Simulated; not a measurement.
Reactions of C2H8BFSi (`BC[SiH2]CF`).

Isolated molecules relaxed with PBE0-D4/def2-TZVP; ΔE leaves out vibrations. CCSD(T)/CBS is the MP2 limit (def2-TZVPP, def2-QZVPP) plus CCSD(T) − MP2 in def2-TZVPP, frozen cores. This one scheme is used for every species. def2 core potentials past Kr. For I outer-core shells are correlated without core-valence functions, which leaves a few kJ/mol of doubt a bond. One conformer a species, not always the lowest.

(1) Order these by ΔE at CCSD(T)/CBS, lowest first. (An estimate is asked.)
A. `BC[SiH2]CF` + `CN[SiH3]` → `CN([SiH3])CF` + `BC[SiH3]`
B. `BC[SiH2]CF` + `C=CS` → `BC(=C)S` + `C[SiH2]CF`
C. `BC[SiH2]CF` + `C[O][AlH][NH2]` → `B[NH][AlH][O]C` + `C[SiH2]CF`
D. `BC[SiH2]CF` + `OCO` → `BCOCO` + `FC[SiH3]`
E. `BC[SiH2]CF` + HI → `FC[SiH2]CI` + BH₃
F. `BC[SiH2]CF` + silanol → `FC[SiH2]O[SiH3]` + `BC`
G. `BC[SiH2]CF` + H₂S → `FC[SiH2]S` + `BC`
H. `BC[SiH2]CF` + `N[SiH](F)F` → `BN[SiH](F)F` + `C[SiH2]CF`

Largest T1 diagnostic: 0.013, for `B[NH][AlH][O]C`.

Results:

(1) H (-114.3 kJ/mol), C (-105.6 kJ/mol), F (-94.3 kJ/mol), G (-42.3 kJ/mol), B (-11.3 kJ/mol), A (+2.0 kJ/mol), E (+65.7 kJ/mol), D (+106.4 kJ/mol).

Wall-clock times of runs on species here (2 to 13 atoms): PBE0-D4/def2-TZVPP single point (22 runs), 0.25 to 5.5 s each; PBE0-D4/def2-TZVP vibrational analysis (15 runs), 2.9 s to 3.1 min each. They ran on 2 to 4 threads of various AMD EPYC, Arm Neoverse and Intel Xeon processors (where recorded). Some hosts were shared, and the program was a development build.
